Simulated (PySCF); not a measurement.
**Question.** Write Cartesian coordinates for `C=Cc1c(F)[c+]1OC` as optimised with GFN2-xTB. (Charge +1.)

**Answer.** 
```
atom  x, y, z in Å
C1     3.1660   -0.2784   -0.1596
C2     1.9497   -0.7714   -0.4366
C3     0.7711   -0.0980   -0.0536
C4     0.1220    0.9583    0.5502
F5     0.1789    2.0736    1.1894
C6    -0.6554   -0.0416   -0.0248
O7    -1.7499   -0.5740   -0.3289
C8    -3.0009    0.0468    0.0199
H9     3.3017    0.6532    0.3678
H10    4.0578   -0.8040   -0.4587
H11    1.8198   -1.7049   -0.9671
H12   -3.5029    0.3239   -0.9082
H13   -2.8617    0.9228    0.6527
H14   -3.5969   -0.7067    0.5352
```

Orientation and origin are arbitrary. Atoms count from 1 in this order. The 8 heavy atoms lie in one plane (0.002 Å rms). O7 (oxygen bonded to 2 C) is bent (angle 121.1°). The 5 C–C bonds span 1.341 Å (C1=C2, drawn double) to 1.428 Å (C3–C6, drawn aromatic), a spread of 0.087 Å. C1 (terminal =CH2 carbon) is planar (angles 122.2°, 120.9° and 116.9°, sum 360.0°, 0.00 Å off the plane of its three neighbours).

Bonds between heavy atoms (Å): C1=C2 1.341, C2–C3 1.410, C3–C4 1.379, C4–F5 1.287, C4–C6 1.391, C6–O7 1.255, O7–C8 1.439, C3–C6 1.428.

The geometry is computed with GFN2-xTB (gas phase).

Point group: near Cs, missed by 0.21 Å at most; the miss may be what the optimiser left on a soft mode. Not checked by GFN2-xTB frequencies. Torsions: C1–C2–C3–C4 0°, C4–C6–O7–C8 1°.

One conformer stands for the species.

Cost: the PBE0/pcSseg-1 NMR shielding run behind this (14 atoms in its input) took 17 s on one thread of AMD EPYC 7B13, with a peak memory of 0.74 GiB. The host was shared with other jobs, which can slow a run.
